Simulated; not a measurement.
Values are calculated unless marked as measured or tabulated.
All-electron atom: In I in [Kr] 4d9 5s2 5p1 4f1 (not the ground configuration). Level of theory: Dirac Kohn-Sham, LDA (Slater exchange, VWN5 correlation), spin-unpolarised, spherical densities, point nucleus; open shells fill j = l - 1/2 first (a radial shooting solver on a logarithmic mesh with Libxc functionals).

Radial electron density D(r) = 4 pi r^2 rho(r):

r (bohr)  D(r) (e/bohr)
0.002045          5.015
0.002439          6.703
0.002885          8.782
0.00344           11.55
0.00407           14.87
0.004853          19.13
0.00574           24.00
0.006845          29.93
0.008097          36.26
0.009656          43.30
0.01151           50.28
0.01362           56.24
0.01624           61.00
0.01921           63.44
0.02291           63.44
0.0271            61.24
0.03232           57.81
0.03823           55.29
0.04558           55.61
0.05392           59.97
0.0643            68.02
0.07606           76.02
0.0907            80.17
0.1082            76.84
0.1279            67.83
0.1526            58.15
0.1805            54.89
0.2152            59.19
0.2546            64.78
0.3035            63.15
0.3591            51.34
0.4282            34.26
0.5065            22.54
0.604             19.25
0.7202            21.03
0.852             21.32
1.016             17.73
1.202             12.43
1.433             7.585
1.695             4.634
2.021             2.922
2.391             1.945
2.851             1.202
3.373            0.6666
4.022            0.2971
4.758            0.1116
5.673           0.03365
6.765           0.01347
8.003           0.01514
9.543           0.02712
11.29           0.04570
13.46           0.06753
15.92           0.07873
18.99           0.06766
22.46           0.03993
26.78           0.01418
31.68          0.003170
37.78         0.0003805

D(r) has 5 maxima, at r = 0.0210, 0.0922, 0.271, 0.799, 16.2 bohr, and minima at 0.0414, 0.178, 0.594, 7.15 bohr, inside which lie 2.04, 11.18, 29.02, 48.01 electrons.

Timing: the calculation behind this took 0.21 s of wall time on one thread (processor not recorded).
